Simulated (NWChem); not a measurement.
System: CH$_{7}$BS; SMILES of its parts BC.S

NWChem printed, in part:

```
             Northwest Computational Chemistry Package (NWChem) 7.3.0
             --------------------------------------------------------

 CS  symmetry detected

                             Geometry "geometry" -> ""
                             -------------------------

 Output coordinates in angstroms (scale by  1.889725989 to convert to a.u.)

  No.       Tag          Charge          X              Y              Z
 ---- ---------------- ---------- -------------- -------------- --------------
    1 B                    5.0000    -0.77789599    -0.66458715     0.00000000
    2 H                    1.0000    -1.45027448    -0.55330622     1.01585900
    3 H                    1.0000    -1.45027448    -0.55330622    -1.01585900
    4 C                    6.0000     0.37246368    -1.77501872     0.00000000
    5 H                    1.0000     1.02142446    -1.74532726    -0.89253600
    6 H                    1.0000    -0.10734873    -2.76908178     0.00000000
    7 H                    1.0000     1.02142446    -1.74532726     0.89253600
    8 S                   16.0000     0.04161335     1.19373338     0.00000000
    9 H                    1.0000     0.97696649     1.11983141     0.97728900
   10 H                    1.0000     0.97696649     1.11983141    -0.97728900

 Effective nuclear repulsion energy (a.u.)     101.6134963188

      Symmetry information
      --------------------

 Group name             Cs
 Group number              2
 Group order               2
 No. of unique centers     7

                                 NWChem DFT Module
                                 -----------------

 Summary of "ao basis" -> "ao basis" (spherical)
 ------------------------------------------------------------------------------
       Tag                 Description            Shells   Functions and Types
 ---------------- ------------------------------  ------  ---------------------
 B                           6-31g*                  6       14   3s2p1d
 H                           6-31g*                  2        2   2s
 C                           6-31g*                  6       14   3s2p1d
 S                           6-31g*                  8       18   4s3p1d

      Symmetry analysis of basis
      --------------------------

        a'         41
        a"         19

            General Information
            -------------------
          SCF calculation type: DFT
          Wavefunction type:  closed shell.
          No. of atoms     :    10
          No. of electrons :    34
           Alpha electrons :    17
            Beta electrons :    17
          Charge           :     0
          Spin multiplicity:     1
          Use of symmetry is: on ; symmetry adaption is: on
          Maximum number of iterations: 150
          AO basis - number of functions:    60
                     number of shells:    34
          Convergence on energy requested:  1.00D-06
          Convergence on density requested:  1.00D-05
          Convergence on gradient requested:  5.00D-04

              XC Information
              --------------
                      r^2SCAN Method XC Functional
               r^2SCAN metaGGA Exchange Functional  1.000
                     r^2SCAN Correlation Potential  1.000

             Grid Information
             ----------------
          Grid used for XC integration:  xcoarse
          Radial quadrature: Mura-Knowles
          Angular quadrature: Lebedev.
          Tag              B.-S. Rad. Rad. Pts. Rad. Cut. Ang. Pts.
          ---              ---------- --------- --------- ---------
          B                   0.85       21           7.0       194
          H                   0.35       21          10.0       194
          C                   0.70       21           8.0       194
          S                   1.00       42          10.0       194
          Grid pruning is: on
          Number of quadrature shells:   168
          Spatial weights used:  Erf1

      Superposition of Atomic Density Guess
      -------------------------------------

 Sum of atomic energies:        -463.12965137

      Non-variational initial energy
      ------------------------------

 Total energy =    -464.631935
 1-e energy   =    -837.333891
 2-e energy   =     271.088460
 HOMO         =      -0.341806
 LUMO         =       0.092019

      Symmetry analysis of molecular orbitals - initial
      -------------------------------------------------

  Numbering of irreducible representations:

     1 a'          2 a"

  Orbital symmetries:

     1 a'          2 a'          3 a'          4 a'          5 a"
     6 a'          7 a'          8 a'          9 a'         10 a'
    11 a"         12 a'         13 a"         14 a'         15 a'
    16 a"         17 a'         18 a"         19 a'         20 a'
    21 a'         22 a"         23 a'         24 a'         25 a"
    26 a'         27 a"

     ---------------------------------------------
      Total Density - Mulliken Population Analysis
     ---------------------------------------------

    Atom       Charge   Shell Charges
 -----------   ------   -------------------------------------------------------
    1 B    5     5.22   2.00  0.61  1.35  0.56  0.65  0.05
    2 H    1     1.03   0.50  0.53
    3 H    1     1.03   0.50  0.53
    4 C    6     6.91   2.00  0.73  2.11  0.70  1.34  0.02
    5 H    1     0.77   0.46  0.31
    6 H    1     0.77   0.46  0.31
    7 H    1     0.77   0.46  0.31
    8 S   16    16.08   2.00  2.00  5.98  1.29  2.95  0.52  1.30  0.05
    9 H    1     0.72   0.40  0.32
   10 H    1     0.72   0.40  0.32

   convergence    iter        energy       DeltaE   RMS-Dens  Diis-err
 ---------------- ----- ----------------- --------- --------- ---------
 d= 0,ls=0.0,diis     1   -465.1820541143 -5.67D+02  1.67D-02  3.02D-01
 d= 0,ls=0.0,diis     2   -465.2034869318 -2.14D-02  9.74D-03  1.49D-01
 d= 0,ls=0.0,diis     3   -465.2267331196 -2.32D-02  2.46D-03  2.50D-02
 d= 0,ls=0.0,diis     4   -465.2304201081 -3.69D-03  7.14D-04  1.46D-03
 d= 0,ls=0.0,diis     5   -465.2306619634 -2.42D-04  8.07D-05  1.94D-05
  Resetting Diis
 d= 0,ls=0.0,diis     6   -465.2306645049 -2.54D-06  2.57D-05  2.45D-06
 d= 0,ls=0.0,diis     7   -465.2306648557 -3.51D-07  1.33D-05  1.58D-07
 d= 0,ls=0.0,diis     8   -465.2306648490  6.76D-09  6.93D-06  2.01D-07

         Total DFT energy =     -465.230664848980
      One electron energy =     -839.803319040397
           Coulomb energy =      310.650549094871
    Exchange-Corr. energy =      -37.691391222223
 Nuclear repulsion energy =      101.613496318769

 Numeric. integr. density =       34.001945403468

                  Occupations of the irreducible representations
                  ----------------------------------------------

                     irrep           alpha         beta
                     --------     --------     --------
                     a'               13.0         13.0
                     a"                4.0          4.0

                       DFT Final Molecular Orbital Analysis
                       ------------------------------------

 Vector   15  Occ=2.000000D+00  E=-2.798925D-01  Symmetry=a'
              MO Center= -2.4D-01, -1.0D-01,  8.7D-14, r^2= 3.9D+00
   Bfn.  Coefficient  Atom+Function         Bfn.  Coefficient  Atom+Function
  ----- ------------  ---------------      ----- ------------  ---------------
    46      0.541410   8 S  py               50      0.314462   8 S  py
    42     -0.203266   8 S  py               22      0.188826   4 C  py
    35     -0.162932   6 H  s                36     -0.153935   6 H  s
     3     -0.141307   1 B  px                6      0.130132   1 B  s
    16      0.128256   2 H  s                18      0.128256   3 H  s

 Vector   16  Occ=2.000000D+00  E=-2.589344D-01  Symmetry=a'
              MO Center= -2.7D-01, -9.8D-01,  2.6D-13, r^2= 2.5D+00
   Bfn.  Coefficient  Atom+Function         Bfn.  Coefficient  Atom+Function
  ----- ------------  ---------------      ----- ------------  ---------------
     3      0.293831   1 B  px               22      0.280719   4 C  py
    21     -0.269167   4 C  px                4     -0.189902   1 B  py
    26      0.167594   4 C  py               46      0.142148   8 S  py
    25     -0.138940   4 C  px               16     -0.134286   2 H  s
    18     -0.134286   3 H  s                 7      0.127188   1 B  px

[...]

                         DFT ENERGY GRADIENTS

    atom               coordinates                        gradient
                 x          y          z           x          y          z
   1 B      -1.470010  -1.255888   0.000000    0.006459   0.001670   0.000000
   2 H      -2.740621  -1.045597   1.919695   -0.001376   0.000493   0.002497
   3 H      -2.740621  -1.045597  -1.919695   -0.001376   0.000493  -0.002497
   4 C       0.703854  -3.354299   0.000000   -0.002551   0.001697   0.000000
   5 H       1.930212  -3.298190  -1.686648    0.001066  -0.000000  -0.002175
   6 H      -0.202860  -5.232806   0.000000   -0.001217  -0.002579   0.000000
   7 H       1.930212  -3.298190   1.686648    0.001066  -0.000000   0.002175
   8 S       0.078638   2.255829   0.000000   -0.003995  -0.001526   0.000000
   9 H       1.846199   2.116175   1.846808    0.000962  -0.000123   0.000904
  10 H       1.846199   2.116175  -1.846808    0.000962  -0.000123  -0.000904
```

Level: r2SCAN/6-31G* (spherical d). The geometry was optimised at PBE0/def2-SVP.

Question: Reconstruct the input file.

Answer: This is not unique; one that fits is the input that was run:
```
start job
memory heap 200 mb stack 900 mb global 1100 mb
geometry units angstroms noautoz
  B     -0.773398    -0.709117     0.000000
  H     -1.448535    -0.616024     1.015859
  H     -1.448535    -0.616024    -1.015859
  C      0.406513    -1.788096     0.000000
  H      1.054436    -1.740900    -0.892536
  H     -0.046295    -2.794747     0.000000
  H      1.054436    -1.740900     0.892536
  S     -0.004343     1.170645     0.000000
  H      0.932664     1.122015     0.977289
  H      0.932664     1.122015    -0.977289
end
basis spherical
  B library 6-31g*
  H library 6-31g*
  C library 6-31g*
  S library 6-31g*
end
dft
  xc r2scan
  grid xcoarse
  iterations 150
  mulliken
end
task dft gradient
```
